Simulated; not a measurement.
Tm III, 67 electrons, occupied as [Xe] 4f11 5d2 (not the ground configuration). Method: scalar-relativistic Kohn-Sham, exchange-only LDA, spin-polarised, spherical densities, finite nucleus; open shells are filled with parallel spins first (spin-orbit coupling, left out, can overturn this in heavy ions); Fermi nuclear charge, rms radius 5.2256 fm; computed with a radial shooting solver on a logarithmic mesh with Libxc functionals.

Radial electron density D(r) = 4 pi r^2 rho(r):

| r (bohr) | D(r) (e/bohr) | spin D(r) |
|---|---|---|
| 0.0007298 | 3.399 | -0.0000253 |
| 0.0009812 | 5.479 | -0.0000407 |
| 0.001309 | 8.616 | -0.0000638 |
| 0.001759 | 13.50 | -0.0000996 |
| 0.002366 | 20.70 | -0.000152 |
| 0.003155 | 30.52 | -0.000222 |
| 0.004242 | 43.77 | -0.000317 |
| 0.005703 | 59.63 | -0.000432 |
| 0.007607 | 75.51 | -0.000559 |
| 0.01023 | 88.37 | -0.000710 |
| 0.01375 | 93.21 | -0.000934 |
| 0.01834 | 89.13 | -0.00135 |
| 0.02466 | 82.85 | -0.00207 |
| 0.03315 | 87.87 | -0.00243 |
| 0.04421 | 107.9 | 0.000616 |
| 0.05944 | 124.5 | 0.0146 |
| 0.07992 | 113.4 | 0.0500 |
| 0.1066 | 95.36 | 0.120 |
| 0.1433 | 105.1 | 0.294 |
| 0.1927 | 107.8 | 0.791 |
| 0.257 | 70.42 | 1.90 |
| 0.3455 | 52.63 | 3.54 |
| 0.4645 | 62.27 | 4.51 |
| 0.6196 | 45.89 | 3.88 |
| 0.833 | 22.91 | 2.51 |
| 1.12 | 14.06 | 1.65 |
| 1.494 | 8.442 | 1.35 |
| 2.008 | 3.329 | 1.06 |
| 2.7 | 0.9424 | 0.597 |
| 3.601 | 0.2296 | 0.206 |
| 4.842 | 0.03461 | 0.0341 |
| 6.51 | 0.002163 | 0.00216 |

D(r) has 4 maxima, at r = 0.0137, 0.0619, 0.171, 0.465 bohr, and minima at 0.0263, 0.112, 0.329 bohr, inside which lie 1.92, 11.09, 29.60 electrons.

Run time: the calculation behind this took 0.33 s on one thread (processor not recorded).
